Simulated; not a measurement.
# Counterpoise correction, worked out

The pair of HCN (SMILES C#N, atoms 1–3) and SiH₃Cl (SMILES [SiH3]Cl, atoms 4–8), both closed shells, in one local arrangement (a lower one may exist), relaxed at PBE0-D4/def2-TZVP:

C1  (-0.221, -0.251, -2.543)
N2  (-0.513, -1.105, -3.249)
H3  (0.050, 0.539, -1.872)
Si4  (0.108, 0.050, 1.614)
Cl5  (0.530, 1.705, 0.450)
H6  (1.324, -0.283, 2.387)
H7  (-0.262, -1.055, 0.702)
H8  (-1.015, 0.399, 2.510)
(Å)

Program: an electronic-structure code. Basis: def2-TZVPPD. Cores are frozen in the correlated methods.

CCSD(T) total energies in eV:

| system | geometry | basis functions | energy |
| --- | --- | --- | --- |
| pair | pair | all | -22963.80896 |
| HCN | as in the pair | all (partner as ghosts) | -2538.24757 |
| SiH₃Cl | as in the pair | all (partner as ghosts) | -20425.48244 |
| HCN | as in the pair | its own | -2538.24357 |
| SiH₃Cl | as in the pair | its own | -20425.46882 |
| HCN | free (PBE0-D4 minimum) | its own | -2538.24347 |
| SiH₃Cl | free (PBE0-D4 minimum) | its own | -20425.46932 |

Q: Work out the interaction energy with and without the counterpoise correction, the superposition error, and the binding energy from the relaxed fragments.

A: Without correction: -22963.80896 − (-2538.24357) − (-20425.46882) = -0.09657 eV.
With correction (each fragment in the whole basis): -22963.80896 − (-2538.24757) − (-20425.48244) = -0.07895 eV = -1.82 kcal/mol.
The superposition error is the difference, 0.01762 eV, 18 % of the uncorrected value: each fragment borrows its partner's functions.
Deformation from the free shapes: -0.00010 eV for HCN and 0.00050 eV for SiH₃Cl (a small negative value is possible, since the free shapes are minima of another method).
Binding energy from relaxed fragments: -0.07895 + (-0.00010) + 0.00050 = -0.07855 eV = -1.81 kcal/mol (electronic, without zero-point energy; negative means bound). For comparison, the corrected interaction energy by CCSD(T) at an estimated basis limit (MP2 extrapolated from triple and quadruple zeta, plus CCSD(T) − MP2 in triple zeta) is -0.093 eV; triple zeta with the correction binds less.

The T1 diagnostic stays at or below 0.015.

For scale, one of the runs: CCSD(T)/def2-TZVPPD, 241 basis functions, launched by `dft run in.yaml --threads 4 --pin off --events-out ev --progress --plain --max-ram 9574MiB`. Time: 70 s of wall clock on 4 CPU threads of an Arm Neoverse V2; the host was shared. Peak host memory: 4.4 GiB.
